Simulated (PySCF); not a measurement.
In(F)(Cl)2(OH2) (Cl2FH2InO), SMILES O.[Cl][In]([F])[Cl] (of its parts, which are bonded in the computed structure), neutral, multiplicity 1.

Geometry optimised at PBE0-D3(BJ)/def2-SVP. The structure was generated by enumeration; whether it is a known compound was not checked. The def2 effective core potentials stand for the cores of In; spin–orbit coupling is left out.

These are PySCF 2.14.0 with TDA-PBE0/def2-SVPD values and carry that method's errors.

Vertical excitations. Isolated molecule, no solvent.

| state | energy (eV) | λ (nm) | f | main pairs |
|---|---|---|---|---|
| S1 | 5.33 | 232 | 0.016 | HOMO→LUMO 90 % |
| S2 | 5.38 | 230 | 0.006 | HOMO−1→LUMO 91 % |
| S3 | 5.50 | 225 | 0.038 | HOMO−2→LUMO 97 % |
| S4 | 5.62 | 221 | 0.034 | HOMO−3→LUMO 98 % |
| S5 | 6.60 | 188 | 0.137 | HOMO−4→LUMO 65 %, HOMO−6→LUMO 20 % |
| S6 | 6.76 | 183 | 0.034 | HOMO−5→LUMO 89 % |
| S7 | 7.23 | 172 | 0.068 | HOMO−6→LUMO 56 %, HOMO−1→LUMO+1 25 %, HOMO−4→LUMO 9 % |
| S8 | 7.37 | 168 | 0.001 | HOMO→LUMO+1 89 % |
| S9 | 7.50 | 165 | 0.013 | HOMO−2→LUMO+1 78 % |
| S10 | 7.54 | 164 | 0.031 | HOMO−7→LUMO 44 %, HOMO−3→LUMO+1 36 %, HOMO−2→LUMO+1 9 % |
| T1 | 4.92 | 252 | 0 | HOMO→LUMO 94 % |
| T2 | 5.01 | 247 | 0 | HOMO−1→LUMO 94 % |
| T3 | 5.07 | 245 | 0 | HOMO−2→LUMO 94 % |
| T4 | 5.21 | 238 | 0 | HOMO−3→LUMO 95 % |
Triplets are in the Tamm–Dancoff approximation.
